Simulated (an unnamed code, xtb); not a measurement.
One start, two levels: [HfH3(OH)2]−, start shape: pentagonal planar.

```xyz
8

Hf    -0.5793     0.2465     0.0255
H     -0.6858     1.7320    -1.3380
H     -2.4358     1.0364     0.1071
H     -1.6201    -0.7508     1.4394
O      0.8401    -1.3987     0.9523
H      0.8147    -2.2600     0.5070
O      1.5155     0.3965    -1.0559
H      2.1508     0.9983    -0.6374
```
Charge -1, spin multiplicity 1.

With GFN2-xTB as run in xtb the first stationary point (minimum) lies 433.9 kJ/mol below the start; the intended bonds are there, in a shape that is trigonal bipyramidal, trans O/O; point group C2.

Q: What does PBE-D3(BJ)/def2-TZVPD with def2 ECPs, restricted in the unnamed code give from the same start?

A: The same connectivity: the first stationary point (minimum) lies 453.1 kJ/mol below the start; the intended bonds are there, in a shape that is five-coordinate with largest angles of 147° and 135°; point group C1.
Distances (Å): Hf1–H2 1.932, Hf1–H3 1.943, Hf1–H4 1.934, Hf1–O5 2.002, Hf1–O7 2.011, O5–H6 0.972, O7–H8 0.967; angles (°): H2–Hf1–H3 78.6, H2–Hf1–H4 135.3, H2–Hf1–O5 110.1, H2–Hf1–O7 93.6, H3–Hf1–H4 76.1, H3–Hf1–O5 103.8, H3–Hf1–O7 146.7, H4–Hf1–O5 111.3, H4–Hf1–O7 88.1, O5–Hf1–O7 109.2, Hf1–O5–H6 116.0, Hf1–O7–H8 129.9. Spin–orbit coupling is left out, which matters for heavy atoms.
PBE-D3(BJ): Another start of this set ends 4.53 kJ/mol lower at this level (distorted trigonal bipyramidal, trans O/O; that end against this one: sorted bond angles differing by up to 52°; H–O–Hf–O torsions 0° against 154/180°; C2v). Bonds are judged by distance (1.2 times the sum of covalent radii, 1.32 for bridging hydrogen, 1.5 where pieces are held stiffly; atoms across a flat four-ring of two O, N, S or halogen bridges, and doubly bridged s-block atoms, are not joined).
